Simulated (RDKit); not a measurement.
Input for RDKit: MMFF94 on HNSi (SMILES [NH+]#[Si-]).

```python
from rdkit import Chem
from rdkit.Chem import AllChem, rdDetermineBonds

blocks = [
'''3

H     0.00000000    0.00000000   -1.18317429
N    -0.00000000    0.00000000   -0.18311791
Si    0.00000000   -0.00000000    1.36639220
''',
]
mol = None
for b in blocks:
    f = Chem.MolFromXYZBlock(b)
    rdDetermineBonds.DetermineBonds(f, charge=0)
    mol = f if mol is None else Chem.CombineMols(mol, f)
Chem.SanitizeMol(mol)
print(Chem.MolToSmiles(Chem.RemoveHs(mol)))
ff = AllChem.MMFFGetMoleculeForceField(mol, AllChem.MMFFGetMoleculeProperties(mol), nonBondedThresh=100.0, ignoreInterfragInteractions=False)
e = ff.CalcEnergy()
print(f'MMFF94 energy {e:.6f} kcal/mol')
```

Program output:

```
[NH+]#[Si-]
MMFF94 energy 16.067568 kcal/mol
```

The run finished, but MMFF94's silicon parameters are meant for tetrahedral, silane-like silicon. HNSi, with silicon multiply bonded to nitrogen, lies far outside that domain, so this energy shows only that the force field runs, not that it describes the molecule.

Cost: roughly 0.03 core-seconds.
